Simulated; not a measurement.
Ra+, configuration [Rn] 7s1 (the NIST ground configuration). All-electron calculation, scalar-relativistic Kohn-Sham, PBEsol, spin-polarised, spherical densities, point nucleus; open shells are filled with parallel spins first (spin-orbit coupling, left out, can overturn this in heavy ions). Program: a radial shooting solver on a logarithmic mesh with Libxc functionals.

Radial electron density D(r) = 4 pi r^2 rho(r):

r (bohr),D(r) (e/bohr),spin D(r)
0.0007831,12.65,0.000276
0.001078,19.58,0.000423
0.001485,29.71,0.000631
0.002045,43.85,0.000907
0.002816,62.33,0.00123
0.003879,84.11,0.00155
0.005341,105.8,0.00172
0.007356,121.5,0.00153
0.01013,125.0,0.000830
0.01395,116.7,-0.000135
0.01921,110.7,-0.000432
0.02646,127.1,0.000981
0.03643,160.3,0.00303
0.05017,167.8,0.00209
0.0691,140.1,-0.000327
0.09439,142.2,0.00345
0.13,162.0,0.00491
0.179,117.7,-0.0000647
0.2465,99.64,0.0106
0.3395,111.5,0.00156
0.4675,63.17,0.0130
0.6439,35.94,0.0185
0.8867,26.91,0.000143
1.221,13.15,0.0701
1.682,7.388,0.00468
2.316,3.726,0.0348
3.189,1.159,0.288
4.392,0.3798,0.300
6.048,0.1018,0.0997
8.329,0.01023,0.0102
11.47,0.0002304,0.000230

D(r) has 4 maxima, at r = 0.00935, 0.0452, 0.126, 0.313 bohr, and minima at 0.0185, 0.0798, 0.224 bohr, inside which lie 1.85, 10.90, 30.09 electrons.

Timing: the run behind this took 0.32 s of wall time on one thread (processor not recorded).
